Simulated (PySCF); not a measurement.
Symmetry of computed structures. Method used: PBE0/pcSseg-1 in PySCF (dipole) on a GFN2-xTB geometry, gas phase. The symmetry is that of the one conformer found, every atom within 0.08 Å of its image; none is proved a minimum here.

(1) Point group, rotor type and polarity of 1-chloro-2,2-difluoroethylene, `FC(F)=CCl`?

(2) `[F:1]/[CH:2]=[CH:3]/[Cl:4]`: symmetry, top, dipole?

(3) Point group, rotor type and polarity of `[CH3:1][C@H:2]([Cl:3])[CH2:4][c:5]1[cH:6][n:7][s:8][cH:9]1` with C1–C2–C4–C5 -178°, C2–C4–C5–C6 85°?

(4) `[O:1]=[CH:2][C@H:3]1[C@H:4]2[CH2:5][C@@H:6]12` with O1–C2–C3–C4 144°: symmetry, top, dipole?

(5) Point group, rotor type and polarity of `[CH2:1]=[C:2]([F:3])[Cl:4]`?

(6) Point group, rotor type and polarity of `[CH3:1][c:2]1[cH:3][cH:4][o:5][cH:6]1` with H–C1–C2–C3 -59° (nearest H)?

Results:

(1) Cs; near-prolate asymmetric top; symmetry number 1; 2 operations, which sort the 6 atoms into 6 sets; dipole 1.04 D, in the ab plane, which is the mirror; A, B, C = 10607, 2267, 1868 MHz.

(2) Cs; near-prolate asymmetric top; symmetry number 1; 2 operations, which sort the 6 atoms into 6 sets; dipole 0.22 D, in the ab plane, which is the mirror; heavy atoms equivalent by symmetry: none.

(3) C1; near-prolate asymmetric top; symmetry number 1; this conformer is chiral (no improper operation); dipole 3.16 D.

(4) Cs; near-prolate asymmetric top; symmetry number 1; 2 operations, which sort the 12 atoms into 10 sets; dipole 3.70 D, in the ab plane, which is the mirror; A, B, C = 10962, 2419, 2299 MHz; heavy atoms equivalent by symmetry: C4/C6.

(5) Cs; asymmetric top; symmetry number 1; 2 operations, which sort the 6 atoms into 6 sets; dipole 1.39 D, in the ab plane, which is the mirror; A, B, C = 10728, 5075, 3445 MHz; heavy atoms equivalent by symmetry: none.

(6) Cs; asymmetric top; symmetry number 1; 2 operations, which sort the 12 atoms into 11 sets; dipole 0.94 D, in the ab plane, which is the mirror; A, B, C = 9052, 3418, 2520 MHz; heavy atoms equivalent by symmetry: none.

Timing: 6 timed runs behind this (PBE0/pcSseg-1 NMR shielding; inputs of 6 to 17 atoms) took 3.8 to 73 s of wall time each (median 9.4 s), on one thread of Arm Neoverse V1 or Intel Xeon Platinum 8259CL (where recorded). Some hosts were shared with other jobs.
